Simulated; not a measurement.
`C[SiH](Cl)S[SiH2]Cl` + `BC(C)(C)Cl` → `Cl[SiH2]S[SiH](Cl)Cl` + `BC(C)(C)C`  (redistribution)

Program: an electronic-structure code. Geometries: PBE0-D4/def2-TZVP. ΔE: electronic, gas phase. CBS: MP2 limit from def2 TZ/QZ plus the TZ coupled-cluster correction, frozen cores. Functionals use def2-TZVPP. One conformer a species, not always the lowest. Close contacts that the SMILES don't draw, and that count in the energies: Cl···B 2.09 Å in `BC(C)(C)Cl`.

`C[SiH](Cl)S[SiH2]Cl`:

Cartesian coordinates in Å:
```
C 1.850 0.271 1.550
Si 0.490 -0.397 0.486
Cl 1.286 -1.424 -1.111
S -0.656 1.278 -0.188
Si -1.931 0.364 -1.621
Cl -2.982 -1.211 -0.829
H 2.488 0.948 0.980
H 2.463 -0.550 1.931
H 1.431 0.816 2.399
H -0.382 -1.355 1.199
H -1.170 -0.157 -2.774
H -2.888 1.417 -2.023
```

`BC(C)(C)Cl`:

Z-matrix (Å, degrees):
```
B
Cl 1 2.092
C 1 1.561 2 60.9
H 1 1.195 2 107.5 3 -113.9
H 1 1.195 2 107.5 3 113.9
C 3 1.500 1 120.5 2 102.3
C 3 1.500 1 120.5 2 -102.3
H 6 1.089 3 111.7 1 -28.9
H 6 1.095 3 107.5 1 89.3
H 6 1.093 3 112.3 1 -152.3
H 7 1.089 3 111.7 1 28.9
H 7 1.095 3 107.5 1 -89.3
H 7 1.093 3 112.3 1 152.3
```

`Cl[SiH2]S[SiH](Cl)Cl`:

Cartesian coordinates in Å:
```
Cl -0.129 -2.260 -1.494
Si -0.635 -0.279 -1.527
S -1.359 0.415 0.358
Si 0.383 0.471 1.561
Cl 1.061 -1.391 2.031
Cl 1.906 1.488 0.662
H 0.552 0.486 -1.954
H -1.783 -0.099 -2.439
H 0.005 1.169 2.802
```

`BC(C)(C)C`:

Z-matrix (Å, degrees):
```
C
C 1 1.551
C 1 1.525 2 109.0
B 1 1.555 2 97.5 3 -119.5
C 1 1.525 2 109.0 3 120.9
H 2 1.094 1 112.4 3 57.9
H 2 1.096 1 108.5 3 -60.7
H 2 1.094 1 112.4 3 -179.3
H 3 1.094 1 111.2 2 -178.9
H 3 1.093 1 111.5 2 -58.7
H 3 1.096 1 110.9 2 61.6
H 4 1.199 1 120.4 2 86.7
H 4 1.199 1 120.4 2 -86.9
H 5 1.093 1 111.2 2 178.8
H 5 1.096 1 110.9 2 -61.7
H 5 1.093 1 111.4 2 58.6
```

```csv
level,ΔE (kJ/mol)
PBE-D4,-47.0
PBE0-D4,-55.9
CCSD/def2-TZVPP,-68.9
HF/CBS(def2),-83.4
```

Question: What does CCSD(T)/CBS give? (Best estimate.)

Answer: Computed: -65.0 kJ/mol. The listed levels differ from it by 18.0, 9.1, -3.9, -18.4 kJ/mol.

Largest T1 diagnostic among the species: 0.011.

From PBE to PBE0 (25 % exact exchange), in def2-TZVPP and without D4, ΔE moves by −9.0 kJ/mol. In def2-TZVPP, CCSD(T) changes the Hartree–Fock value by +19.6 kJ/mol (the triples alone add +5.7 kJ/mol) and MP2 changes it by +16.6 kJ/mol.

CCSD(T)/CBS has its own doubt, a few kJ/mol and more with outer-core shells, so smaller differences from it don't rank the levels.

Wall times of runs on species here (9 to 16 atoms): PBE-D4/def2-TZVPP single point (4 runs), 2.4 to 7.5 s each on 2 to 4 threads, plus one NVIDIA H100 GPU for 2 of the runs; PBE0-D4/def2-TZVPP single point (4 runs), 2 to 8.5 s each on 2 to 4 threads, plus one NVIDIA H100 GPU for 2 of the runs; PBE0-D4/def2-TZVP relaxation (4 runs), 22 to 31 s each on 2 to 4 threads, plus one NVIDIA H100 GPU for 2 of the runs; CCSD(T)/def2-TZVPP single point (4 runs), 9.5 s to 18 min each on 2 to 4 threads, plus one NVIDIA H100 GPU for 2 of the runs; PBE0-D4/def2-TZVP vibrational analysis, 4.4 min on 4 threads. They ran on AMD EPYC 7R13 or Arm Neoverse V1. The hosts and some GPUs were shared with other jobs. The program was a development build.
